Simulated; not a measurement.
The numbers below are computed, except where a source is named.
At II, configuration [Xe] 4f14 5d10 6s1 6p5 (not the ground configuration). Level of theory: Dirac Kohn-Sham, PBE, spin-unpolarised, spherical densities, point nucleus; open shells fill j = l - 1/2 first (a radial shooting solver on a logarithmic mesh with Libxc functionals).

Unscreened Slater integrals over Kohn-Sham orbitals (cm^-1). Large and small components are both included.

F0(6p3/2,6p3/2): 78129
F2(6p3/2,6p3/2): 42407
F0(6p3/2,6p1/2): 82533
G2(6p3/2,6p1/2): 43142
F0(6p3/2,6s1/2): 87538
G1(6p3/2,6s1/2): 51281
F0(6p3/2,5d5/2): 96653
F2(6p3/2,5d5/2): 29684
G1(6p3/2,5d5/2): 9843.2
G3(6p3/2,5d5/2): 8819.4
F0(6p1/2,6p1/2): 88084
F0(6p1/2,6s1/2): 94618
G1(6p1/2,6s1/2): 63418
F0(6p1/2,5d5/2): 107290
G3(6p1/2,5d5/2): 13588
F0(6s1/2,6s1/2): 103310
F0(6s1/2,5d5/2): 122070
G2(6s1/2,5d5/2): 24515
F0(5d5/2,5d5/2): 174380
F2(5d5/2,5d5/2): 91852
F4(5d5/2,5d5/2): 61817

Run time: the calculation behind this took 0.18 s of wall time on one thread (processor not recorded).
